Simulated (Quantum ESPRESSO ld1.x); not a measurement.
Values are calculated unless marked as measured or tabulated.
Am32+, configuration [Kr] 4d10 4f14 5s2 5p1. Level of theory: scalar-relativistic Kohn-Sham, LDA (Slater exchange, VWN5 correlation), spin-polarised, spherical densities, point nucleus; open shells are filled with parallel spins first (ld1.x of Quantum ESPRESSO 7.5).

Normalised radial functions P(r) = r R(r), r in bohr:

r         5s down  5p down    6s up
0.002075   0.2752   0.0230   0.1847
0.002723   0.3070   0.0352   0.2060
0.003575   0.3317   0.0534   0.2226
0.004692   0.3421   0.0803   0.2295
0.006159   0.3281   0.1191   0.2200
0.008149   0.2755   0.1749   0.1845
0.0107     0.1752   0.2466   0.1171
0.01404    0.0211   0.3332   0.0134
0.01843   -0.1761   0.4231  -0.1190
0.02419   -0.3762   0.4891  -0.2530
0.03175   -0.5015   0.4846  -0.3361
0.04201   -0.4452   0.3459  -0.2960
0.05514   -0.1424   0.0471  -0.0899
0.07238    0.3318  -0.3556   0.2291
0.095      0.6916  -0.6588   0.4630
0.1247     0.5565  -0.5719   0.3521
0.1637    -0.1620   0.0238  -0.1478
0.2148    -0.9090   0.7651  -0.6155
0.2843    -0.7930   0.8985  -0.4103
0.3731     0.3310   0.0446   0.4304
0.4897     1.4477  -1.1344   0.8772
0.6428     1.5340  -1.5580   0.0897
0.8438     0.8139  -1.0195  -1.1005
1.108      0.2147  -0.3376  -1.2106
1.465      0.0228  -0.0472  -0.4915
1.923      0.0009  -0.0026  -0.0795
2.525      0.0000  0.0000  -0.0042

5s down: eigenvalue -1182.7 eV, 4 radial nodes at r = 0.0145, 0.0602, 0.156, 0.349 bohr, <r> = 0.577 bohr, 90 % of the charge inside 0.804 bohr. 5p down (empty): eigenvalue -1039.5 eV, 3 radial nodes at r = 0.0570, 0.162, 0.377 bohr, <r> = 0.626 bohr, 90 % of the charge inside 0.875 bohr. 6s up (empty): eigenvalue -701.51 eV, 5 radial nodes at r = 0.0145, 0.0598, 0.153, 0.328, 0.655 bohr, <r> = 0.949 bohr, 90 % of the charge inside 1.30 bohr.

The calculation behind this needed 0.98 s (wall time) on one thread (processor not recorded).
